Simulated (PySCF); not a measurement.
SiHF, SMILES F[SiH] (connectivity only; charge and spin as stated), neutral, multiplicity 1. Heavy atoms are numbered as in [SiH:1][F:3]. Hydrogens are named by the atom that carries them.

Coordinates come from a r2SCAN-D4/def2-TZVPD optimisation. The isomer is the one that the SMILES or the coordinates give; other isomers of the formula were not compared.

Calculation: ωB97X/def2-TZVPD (PySCF).

Mulliken values depend strongly on the basis, most of all with diffuse functions as here. Atomic charges (e), one atom of each kind:

```json
[
 {"atom": "Si1 (SiH)", "Mulliken": "0.27", "IAO": "0.70", "meta-Löwdin": "0.63"},
 {"atom": "H on Si1", "Mulliken": "-0.07", "IAO": "-0.17", "meta-Löwdin": "-0.14"},
 {"atom": "F3", "Mulliken": "-0.20", "IAO": "-0.52", "meta-Löwdin": "-0.49"}
]
```
